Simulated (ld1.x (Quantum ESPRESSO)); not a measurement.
# LDA (PZ) RRKJ dataset for ytterbium (Yb), scalar-relativistic all-electron reference.

| Property | Result |
| --- | --- |
| Element | ytterbium (Yb) |
| Generator | ld1.x (Quantum ESPRESSO) 7.5 |
| Type | norm-conserving RRKJ (Kleinman–Bylander form) |
| Functional | LDA (PZ) |
| Relativity | scalar-relativistic |
| Frozen core | [Kr] 4d10 |
| Valence charge | 24 |
| Reference configuration | 4f14 5s2 5p6 5d0 6s2 6p0 |
| Partial waves | 5s (bound): rc 1.65 bohr; 5d (bound, empty): rc 2.15 bohr; 4f (bound): rc 0.75 bohr; 5p (bound): rc 1.80 bohr |
| Local potential | the p channel |
| Core correction | none |

Occupied shells without a wave of their own: 6s. They enter only through the test configuration that unscreens the potential.

All-electron outer shells of the reference configuration (LDA (PZ), scalar-relativistic, ld1.x):

| shell | level (eV) | outermost node (bohr) | outermost maximum (bohr) |
| --- | --- | --- | --- |
| 4p | -337.60 | 0.26 | 0.48 |
| 4d | -177.78 | 0.24 | 0.49 |
| 5s | -55.09 | 0.58 | 1.07 |
| 5p | -27.58 | 0.62 | 1.24 |
| 6s | -4.08 | 1.46 | 3.20 |
| 4f | -3.24 | – | 0.49 |
| 6p | -1.16 | 1.81 | 4.66 |
| 5d | -0.83 | 0.70 | 2.12 |

Does this generation succeed?

No. ld1.x (Quantum ESPRESSO) 7.5 stopped with "run_pseudo: Errors in PS-KS equation": the pseudo-atom solver did not find the valence states with the expected number of nodes, which is the usual sign of a ghost state. Before that it printed "Warning: n=2, l=0 expected 1 nodes, found 2".

The calculation behind this lasted 0.82 s of wall time on one thread (processor not recorded).
